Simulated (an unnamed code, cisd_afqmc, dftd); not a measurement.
System: CH$_{3}$Cl$_{2}$Si, charge 0, doublet. CH3Cl2Si (SMILES C[Si](Cl)Cl, doublet).
B3LYP-D3(BJ)/def2-TZVP minimum from the unnamed code:
```
C
H 1 1.0903
H 1 1.0903 2 109.31
H 1 1.0925 2 109.07 3 119.17
Si 1 1.8726 2 110.12 4 119.74
Cl 5 2.0732 1 108.88 2 -178.95
Cl 5 2.0732 1 108.88 2 -60.44
```
Charge 0, spin multiplicity 2.

Wanted: enthalpy of formation at 298 K (by atomisation, with harmonic B3LYP-D3(BJ) thermal terms and the atoms' measured values of the G2/97 table; no spin-orbit terms), in kJ/mol. Radicals and triplets start from unrestricted determinants; spin-orbit coupling is neglected. Cores are frozen in correlated methods. No relativity. AFQMC is phaseless with a CISD trial state; ± is one standard error, without the phaseless bias. Outlying blocks are dropped, and bars are widened where a walk drifts. Over all cases where full CI ran beside it in this data, AFQMC minus full CI had a median of +0.1 mEh and passed +0.4 mEh in a tenth of the cases. CBS(X,Y): correlation extrapolated as X^-3, Hartree-Fock from the larger set (Q,5: extrapolated as (X+1)exp(-9√X)). A bracket is a step between two methods taken in the basis named. For partners of very few electrons the exact lower level stands in for a higher one.

```tsv
level	program	enthalpy of formation at 298 K (kJ/mol)
HF/cc-pV(D+d)Z	unnamed code	388.6
PBE/def2-TZVPD	unnamed code	-256.1
r2SCAN-D4/def2-TZVPD	unnamed code + dftd4	-262.2
PBE0-D4/def2-TZVPD	unnamed code + dftd4	-248.9
MP2/cc-pV(Q+d)Z	unnamed code	-254.8
CCSD(T)/cc-pV(T+d)Z	unnamed code	-154.1
CCSD(T)/cc-pV(5+d)Z	unnamed code	-219.1
AFQMC/CISD/cc-pV(T+d)Z	cisd_afqmc	-159.5 ± 1.5
CCSD(T)/CBS(cc-pV(T+d)Z,cc-pV(Q+d)Z) + [AFQMC/CISD - CCSD(T)]/cc-pV(T+d)Z	unnamed code + cisd_afqmc	-240.7 ± 1.5
CCSD(T)/CBS(cc-pV(Q+d)Z,cc-pV(5+d)Z) + [AFQMC/CISD - CCSD(T)]/cc-pV(T+d)Z	unnamed code + cisd_afqmc	-240.8 ± 1.5
```
